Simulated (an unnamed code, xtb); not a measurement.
Stretching the B1–H2 bond in CH7BO (SMILES BC.O) (multiplicity 1 held, fragments rigid). Energies count from the point at 1.203 Å.
Geometry at that point (charge 0, multiplicity 1):
```xyz
10

B      0.6723    -0.2446    -0.2317
H      1.3179    -0.9794     0.4684
H      1.3260     0.5245    -0.8949
C     -0.6425    -0.8307    -0.9008
H     -1.2709    -0.0731    -1.3842
H     -1.2691    -1.3956    -0.2049
H     -0.3490    -1.5258    -1.6952
O      0.0480     0.8538     1.0272
H     -0.4528     1.5601     0.5970
H      0.8072     1.2659     1.4600
```

R- and RO- levels are restricted; in cc, def2 and unpolarised 6-31G sets they are followed outwards from rest. Unrestricted levels (U-) break spin symmetry where that is lower. Levels need not reach the same state.

Programs: the unnamed code with Gaussian orbitals; xtb for the GFN methods. Values without a source in brackets are computed. The GFN methods have no spin term and hold the electronic entropy of 300 K.

Energies in eV.

| R (Å) | GFN2-xTB | R-PBE/cc-pVTZ | U-PBE/cc-pVTZ | U-B3LYP/cc-pVTZ |
|---|---|---|---|---|
| 0.962 | 0.95 | 1.04 | 1.04 | 0.97 |
| 1.083 | 0.14 | 0.22 | 0.22 | 0.19 |
| 1.203 | 0.00 | 0.00 | 0.00 | 0.00 |
| 1.323 | 0.16 | 0.10 | 0.10 | 0.13 |
| 1.443 | 0.44 | 0.38 | 0.38 | 0.43 |
| 1.624 | 0.97 | 0.94 | 0.94 | 1.02 |
| 1.804 | 1.54 | 1.53 | 1.53 | 1.65 |
| 2.105 | 2.47 | 2.46 | 2.46 | 2.61 |
| 2.406 | 3.26 | 3.23 | 3.23 | 3.42 |
| 2.767 | 3.99 | 3.95 | 3.90 | 4.05 |
| 3.248 | 4.60 | 4.62 | 4.30 | 4.43 |
| 3.849 | 4.95 | 5.13 | 4.50 | 4.63 |

Doubts at one or more of the structures used: a restricted determinant that unrestricted orbitals would lower (R-PBE/cc-pVTZ); a spin-contaminated determinant (U-PBE/cc-pVTZ, U-B3LYP/cc-pVTZ).
